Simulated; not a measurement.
C4H14AlNSi (SMILES C[SiH2][N](C)[Al]([CH3])[CH3]), singlet, at a GFN2-xTB geometry (such geometries of metal compounds can be far from the true shape); SC-NEVPT2/STO-3G, CASSCF(2,4) run with an electronic-structure code.

The program was given this input:
Input:
```yaml
crystal:
  periodic: [false, false, false]
  atoms:
    - {symbol: Si, position_ang: [1.32688418, 1.01895026, 0.76534564]}
    - {symbol: C, position_ang: [2.98341495, 0.96540953, -0.17106247]}
    - {symbol: N, position_ang: [0.31563944, -0.32996920, 0.33726541]}
    - {symbol: C, position_ang: [0.90431325, -1.64943707, 0.56654403]}
    - {symbol: Al, position_ang: [-1.36791693, -0.27269889, -0.37510152]}
    - {symbol: C, position_ang: [-2.17657914, -1.96094894, -1.07116188]}
    - {symbol: C, position_ang: [-2.32652890, 1.46929263, -0.42832104]}
    - {symbol: H, position_ang: [1.62267929, 0.97046974, 2.21091259]}
    - {symbol: H, position_ang: [0.57247913, 2.22466792, 0.41093272]}
    - {symbol: H, position_ang: [2.83101995, 0.88811043, -1.24428883]}
    - {symbol: H, position_ang: [3.59462905, 0.12156564, 0.13658565]}
    - {symbol: H, position_ang: [3.55951446, 1.86635630, 0.01580931]}
    - {symbol: H, position_ang: [1.81442305, -1.78957465, -0.02300366]}
    - {symbol: H, position_ang: [0.19275867, -2.42874356, 0.28449622]}
    - {symbol: H, position_ang: [1.16201496, -1.78806169, 1.62073953]}
    - {symbol: H, position_ang: [-2.45349834, -2.66662096, -0.28079668]}
    - {symbol: H, position_ang: [-1.52940069, -2.50994154, -1.76304131]}
    - {symbol: H, position_ang: [-3.09753059, -1.72667116, -1.61423129]}
    - {symbol: H, position_ang: [-1.90048468, 2.15721190, -1.16427695]}
    - {symbol: H, position_ang: [-2.30110943, 1.99284108, 0.53162419]}
    - {symbol: H, position_ang: [-3.37815050, 1.33205995, -0.69683026]}
basis:
  gaussian:
    orbitals: STO-3G
magnetization: {spin_polarized: false}
correlation: {method: sc_nevpt2, electrons: all, active_space: {window: {electrons: 2, orbitals: 4}}}
```

Problem. Write the output that the program gives for this input, abridged.

Solution. 
```
Functional definition: HF
738 factors; integrals over basis functions are off by at most 6.7e-5 eV
mean field evaluation 1: about -20032.0836 eV, gradient 2.4e1 eV
mean field evaluation 2: about -20032.3363 eV, gradient 2.4e1 eV
mean field evaluation 4: about -20034.5183 eV, gradient 2.3e0 eV
mean field evaluation 8: about -20034.5389 eV, gradient 2.6e-2 eV
mean field -20034.53892734 eV, -736.2557256816 hartree, gradient 2.0e-6 eV, S^2 0.000000; 0 other end points of the search recorded, 0 dependent functions left out
reference -20034.53892734 eV, -736.2557256816 hartree; 36, 36 occupied and 21, 21 virtual orbitals, 738 factors
state -20034.97295161 eV, -736.2716757794 hartree
state -20034.97295161 eV, -736.2716757794 hartree; corrected -20043.78373601 eV, -736.5954661337 hartree
state -20034.84496360 eV, -736.2669723067 hartree
state -20034.84496360 eV, -736.2669723067 hartree; corrected -20043.70565493 eV, -736.5925967069 hartree
state -20034.97295161 eV, -736.2716757794 hartree; corrected -20043.78373601 eV, -736.5954661337 hartree
Total energy: -20043.78373601 eV, -736.5954661337 hartree
```
